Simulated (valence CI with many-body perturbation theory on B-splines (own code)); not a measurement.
## Forbidden lines of Cf56+

Level of theory: valence CI with perturbative core correlation (CI+MBPT): six valence electrons over a frozen Dirac-Fock core [Kr], a basis of 7 s, 7 p, 8 d, 6 f, 4 g, 1 h functions for each j, with the one-electron correlation potential Σ1, the two-electron term Σ2, the three-electron term Σ3, Breit, model QED; selected CI, second order for the rest, scaled by the run's own slope (own B-spline code, finite nucleus).

The last digits are not significant, and no measured levels were compared; by estimate large intervals hold to a few tenths of a per cent, small ones and those within an open d or f shell to about a per cent. Among the levels kept, up to 680 cm⁻¹ of a level comes from second order outside the variational space, and about a tenth of that is noise between levels of different J, which matters for small intervals. The list stops below the first excitations out of the core. Only levels of the ground parity were solved; by the run's estimate the other parity begins above the list, which can be wrong where configurations are misplaced.

Lines 1 to 50 of 88 in falling wavelength, among levels below 1654400 cm⁻¹, chosen from the decays that carry over 1 % of a level's rate. Wavelengths and rates use the calculated energies. Electric multipoles are in the length gauge with retardation, E1 and E2 with the static RPA response of the core. M1 uses the relativistic operator with retardation. Weak lines are less certain than strong ones. Lines between different terms over intervals too small for the method are left out, as are lines whose strength nearly cancels. The highest levels of a list are the least certain. Branching is blank where the lifetime is uncertain.

Levels are named by their leading jj configuration (3d3/2^4 stands for four electrons in 3d with j = 3/2), which in mixed levels can hold well under half, so a name can repeat and another be missing. Letters in brackets count levels of one name in rising energy.

```tsv
λ vac (nm)	Upper	Lower	Type	A (s⁻¹)	Branch %
279.6	(4d3/2^4 4d5/2^2) J=2	(4d3/2^4 4d5/2^2) J=4	E2	1.04e-02	100.0
108.8	(4d3/2^4 4d5/2^2) J=0	(4d3/2^4 4d5/2^2) J=2	E2	4.51e+00	100.0
107.1	(4d3/2^3 4d5/2^3) J=0	(4d3/2^3 4d5/2^3) J=1 [a]	M1	9.71e+03	
94.54	(4d3/2^3 4d5/2^3) J=4 [b]	(4d3/2^3 4d5/2^3) J=5	M1	1.16e+03	1.5
68.94	(4d3/2^3 4d5/2^3) J=4 [b]	(4d3/2^3 4d5/2^3) J=4 [a]	M1	3.42e+03	4.5
65.53	(4d3/2^3 4d5/2^3) J=2 [b]	(4d3/2^3 4d5/2^3) J=3 [a]	M1	6.84e+03	1.8
20.86	(4d3/2^2 4d5/2^4) J=2 [a]	(4d3/2^3 4d5/2^3) J=1 [b]	M1	1.82e+05	1.7
20.36	(4d3/2^2 4d5/2^4) J=0 [a]	(4d3/2^3 4d5/2^3) J=1 [b]	M1	4.19e+05	3.5
20.26	(4d3/2^3 4d5/2^3) J=1 [a]	(4d3/2^4 4d5/2^2) J=0	M1	8.20e+05	13.2
19.82	(4d3/2^2 4d5/2^4) J=4 [a]	(4d3/2^3 4d5/2^3) J=4 [b]	M1	1.50e+05	1.8
19.60	(4d3/2^2 4d5/2^4) J=3 [a]	(4d3/2^3 4d5/2^3) J=3 [c]	M1	1.28e+05	1.6
19.60	(4d3/2^2 4d5/2^4) J=3 [a]	(4d3/2^3 4d5/2^3) J=2 [b]	M1	2.61e+05	3.3
18.99	(4d3/2^2 4d5/2^4) J=5	(4d3/2^3 4d5/2^3) J=4 [b]	M1	7.36e+05	14.9
18.45	(4d3/2^2 4d5/2^4) J=2 [a]	(4d3/2^3 4d5/2^3) J=3 [b]	M1	1.28e+05	1.2
18.12	(4d3/2^2 4d5/2^4) J=3 [b]	(4d3/2^3 4d5/2^3) J=2 [b]	M1	2.07e+05	3.8
18.05	(4d3/2^2 4d5/2^4) J=1	(4d3/2^3 4d5/2^3) J=2 [b]	M1	1.03e+06	15.2
17.98	(4d3/2^2 4d5/2^4) J=3 [b]	(4d3/2^3 4d5/2^3) J=4 [b]	M1	1.21e+06	22.0
17.80	(4d3/2^2 4d5/2^4) J=1	(4d3/2^3 4d5/2^3) J=1 [b]	M1	1.03e+06	15.3
17.78	(4d3/2^3 4d5/2^3) J=3 [a]	(4d3/2^4 4d5/2^2) J=2	M1	1.45e+06	27.2
17.55	(4d3/2^2 4d5/2^4) J=4 [b]	(4d3/2^3 4d5/2^3) J=3 [c]	M1	1.92e+05	4.9
17.51	(4d3/2^2 4d5/2^4) J=4 [a]	(4d3/2^3 4d5/2^3) J=3 [b]	M1	3.35e+05	4.1
17.41	(4d3/2^2 4d5/2^4) J=4 [b]	(4d3/2^3 4d5/2^3) J=4 [b]	M1	5.36e+04	1.4
17.41	(4d3/2^2 4d5/2^4) J=2 [b]	(4d3/2^3 4d5/2^3) J=2 [b]	M1	1.43e+05	3.2
17.21	(4d3/2^2 4d5/2^4) J=3 [a]	(4d3/2^3 4d5/2^3) J=3 [b]	M1	4.19e+05	5.3
17.17	(4d3/2^2 4d5/2^4) J=2 [b]	(4d3/2^3 4d5/2^3) J=1 [b]	M1	7.43e+04	1.7
17.08	(4d3/2^3 4d5/2^3) J=1 [a]	(4d3/2^4 4d5/2^2) J=2	M1	5.37e+06	86.8
16.97	(4d3/2^2 4d5/2^4) J=3 [a]	(4d3/2^3 4d5/2^3) J=2 [a]	M1	1.12e+06	14.1
16.94	(4d3/2^2 4d5/2^4) J=1	(4d3/2^3 4d5/2^3) J=0	M1	1.30e+06	19.2
16.71	(4d3/2^3 4d5/2^3) J=3 [a]	(4d3/2^4 4d5/2^2) J=4	M1	3.87e+06	72.7
16.64	(4d3/2^2 4d5/2^4) J=2 [a]	(4d3/2^3 4d5/2^3) J=1 [a]	M1	2.52e+06	23.5
16.62	(4d3/2^3 4d5/2^3) J=4 [a]	(4d3/2^4 4d5/2^2) J=4	M1	4.64e+06	100.0
16.39	(4d3/2^2 4d5/2^4) J=4 [a]	(4d3/2^3 4d5/2^3) J=5	M1	1.16e+06	14.0
16.32	(4d3/2^2 4d5/2^4) J=0 [a]	(4d3/2^3 4d5/2^3) J=1 [a]	M1	1.16e+07	96.5
16.25	(4d3/2^3 4d5/2^3) J=1 [b]	(4d3/2^4 4d5/2^2) J=0	M1	2.13e+06	93.2
16.06	(4d3/2^2 4d5/2^4) J=3 [b]	(4d3/2^3 4d5/2^3) J=3 [b]	M1	2.18e+06	39.5
16.03	(4d3/2^2 4d5/2^4) J=2 [a]	(4d3/2^3 4d5/2^3) J=3 [a]	M1	7.83e+06	73.2
15.89	(4d3/2^2 4d5/2^4) J=2 [c]	(4d3/2^3 4d5/2^3) J=3 [c]	M1	2.21e+06	31.4
15.89	(4d3/2^2 4d5/2^4) J=2 [c]	(4d3/2^3 4d5/2^3) J=2 [b]	M1	2.49e+06	35.4
15.89	(4d3/2^2 4d5/2^4) J=5	(4d3/2^3 4d5/2^3) J=6	M1	2.60e+06	52.5
15.84	(4d3/2^2 4d5/2^4) J=3 [b]	(4d3/2^3 4d5/2^3) J=2 [a]	M1	1.46e+06	26.5
15.81	(4d3/2^2 4d5/2^4) J=5	(4d3/2^3 4d5/2^3) J=5	M1	1.32e+06	26.7
15.79	(4d3/2^2 4d5/2^4) J=1	(4d3/2^3 4d5/2^3) J=2 [a]	M1	9.62e+05	14.2
15.72	(4d3/2^3 4d5/2^3) J=2 [a]	(4d3/2^4 4d5/2^2) J=2	M1	2.94e+06	99.8
15.69	(4d3/2^2 4d5/2^4) J=2 [c]	(4d3/2^3 4d5/2^3) J=1 [b]	M1	1.22e+06	17.4
15.61	(4d3/2^2 4d5/2^4) J=4 [b]	(4d3/2^3 4d5/2^3) J=3 [b]	M1	6.64e+05	16.9
15.60	(4d3/2^3 4d5/2^3) J=5	(4d3/2^4 4d5/2^2) J=4	M1	1.02e+06	99.5
15.53	(4d3/2^3 4d5/2^3) J=6	(4d3/2^4 4d5/2^2) J=4	E2	6.34e+02	100.0
15.52	(4d3/2^3 4d5/2^3) J=3 [b]	(4d3/2^4 4d5/2^2) J=2	M1	4.58e+05	26.4
15.50	(4d3/2^2 4d5/2^4) J=2 [b]	(4d3/2^3 4d5/2^3) J=3 [b]	M1	1.30e+06	28.9
15.45	(4d3/2^2 4d5/2^4) J=6	(4d3/2^3 4d5/2^3) J=6	M1	1.97e+06	69.8
```

Timing: the calculation behind this took 22 min of wall time on one thread of Intel Xeon at 2.3 GHz. The host was shared with other jobs, which can slow a run.
